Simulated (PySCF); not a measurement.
Isomers of C4H9NO2Si2, one GFN2-xTB conformer each. Single-point energies are computed at PBE0/pcSseg-1 (PySCF, gas phase, no added dispersion term), electronic only.

```tsv
SMILES	GFN2-xTB relative energy (kJ/mol)
O=C(O)C#CCN([SiH3])[SiH3]	82.2
[SiH3]OCc1cnoc1[SiH3]	20.5
[SiH3]Cc1nocc1O[SiH3]	0.0
C=C[Si@@](O)(C=O)[SiH2]N=C	237.5
C[SiH2]c1nocc1O[SiH3]	31.1
```

Conformers: `[O:1]=[C:2]([OH:3])[C:4]#[C:5][CH2:6][N:7]([SiH3:8])[SiH3:9]` with O1–C2–O3–H 0°, C5–C6–N7–Si8 81°; `[SiH3:1][O:2][CH2:3][c:4]1[cH:5][n:6][o:7][c:8]1[SiH3:9]` with Si1–O2–C3–C4 -174°, O2–C3–C4–C5 176°; `[SiH3:1][CH2:2][c:3]1[n:4][o:5][cH:6][c:7]1[O:8][SiH3:9]` with Si1–C2–C3–N4 104°, C6–C7–O8–Si9 1°; `[CH2:1]=[CH:2][Si@@:3]([OH:4])([CH:5]=[O:6])[SiH2:7][N:8]=[CH2:9]` with C1–C2–Si3–O4 24°, C2–Si3–O4–H -75°, C2–Si3–C5–O6 66°, C2–Si3–Si7–N8 71°, Si3–Si7–N8–C9 -112°; `[CH3:1][SiH2:2][c:3]1[n:4][o:5][cH:6][c:7]1[O:8][SiH3:9]` with C1–Si2–C3–N4 0°, C6–C7–O8–Si9 0°.

Question: What does PBE0/pcSseg-1 give for the same structures?

Answer: 
```json
{"SMILES": "C=C[Si@@](O)(C=O)[SiH2]N=C", "PBE0/pcSseg-1 E (Eh)": "-941.29203", "PBE0/pcSseg-1 (kJ/mol)": "0.0", "GFN2-xTB (kJ/mol)": "237.5", "point group": "C1"}
{"SMILES": "C[SiH2]c1nocc1O[SiH3]", "PBE0/pcSseg-1 E (Eh)": "-941.27713", "PBE0/pcSseg-1 (kJ/mol)": "39.1", "GFN2-xTB (kJ/mol)": "31.1", "point group": "Cs"}
{"SMILES": "O=C(O)C#CCN([SiH3])[SiH3]", "PBE0/pcSseg-1 E (Eh)": "-941.26975", "PBE0/pcSseg-1 (kJ/mol)": "58.5", "GFN2-xTB (kJ/mol)": "82.2", "point group": "C1"}
{"SMILES": "[SiH3]Cc1nocc1O[SiH3]", "PBE0/pcSseg-1 E (Eh)": "-941.26489", "PBE0/pcSseg-1 (kJ/mol)": "71.2", "GFN2-xTB (kJ/mol)": "0.0", "point group": "C1"}
{"SMILES": "[SiH3]OCc1cnoc1[SiH3]", "PBE0/pcSseg-1 E (Eh)": "-941.26421", "PBE0/pcSseg-1 (kJ/mol)": "73.0", "GFN2-xTB (kJ/mol)": "20.5", "point group": "near Cs"}
```

GFN2-xTB puts [SiH3]Cc1nocc1O[SiH3] lowest instead; measured from each level's own lowest isomer, the values differ by up to 237.5 kJ/mol (C=C[Si@@](O)(C=O)[SiH2]N=C: 237.5 against 0.0). As drawn, the lowest has a C=O bond, a C=N bond and an O–H bond, which the highest lacks; the highest has an aromatic ring and an N–O linkage, which the lowest lacks. Neighbours about 10 kJ/mol apart or less ([SiH3]Cc1nocc1O[SiH3] and [SiH3]OCc1cnoc1[SiH3]) can change places with a better method, another conformer or zero-point energy.

Question: Which frontier levels, dipoles and rotational constants go with these structures?

Answer: 
```json
{"SMILES": "C=C[Si@@](O)(C=O)[SiH2]N=C", "HOMO (eV, PBE0/pcSseg-1)": "-6.65", "LUMO (eV)": "-1.50", "dipole (D)": "4.00", "A, B, C (MHz)": "1421, 816.0, 657.0"}
{"SMILES": "C[SiH2]c1nocc1O[SiH3]", "HOMO (eV, PBE0/pcSseg-1)": "-7.10", "LUMO (eV)": "-0.49", "dipole (D)": "2.81", "A, B, C (MHz)": "1907, 720.4, 530.9"}
{"SMILES": "O=C(O)C#CCN([SiH3])[SiH3]", "HOMO (eV, PBE0/pcSseg-1)": "-7.41", "LUMO (eV)": "-1.35", "dipole (D)": "1.84", "A, B, C (MHz)": "1881, 530.6, 471.2"}
{"SMILES": "[SiH3]Cc1nocc1O[SiH3]", "HOMO (eV, PBE0/pcSseg-1)": "-7.09", "LUMO (eV)": "-0.30", "dipole (D)": "3.45", "A, B, C (MHz)": "1387, 908.3, 594.1"}
{"SMILES": "[SiH3]OCc1cnoc1[SiH3]", "HOMO (eV, PBE0/pcSseg-1)": "-7.41", "LUMO (eV)": "-0.62", "dipole (D)": "4.24", "A, B, C (MHz)": "2082, 756.1, 564.3"}
```

Cost: 5 timed runs behind this (PBE0/pcSseg-1 NMR shielding; inputs of 18 atoms) took 65 to 79 s of wall time each (median 77 s), on one thread of Arm Neoverse N1 or Arm Neoverse V1. The hosts were shared, so the times are rough.
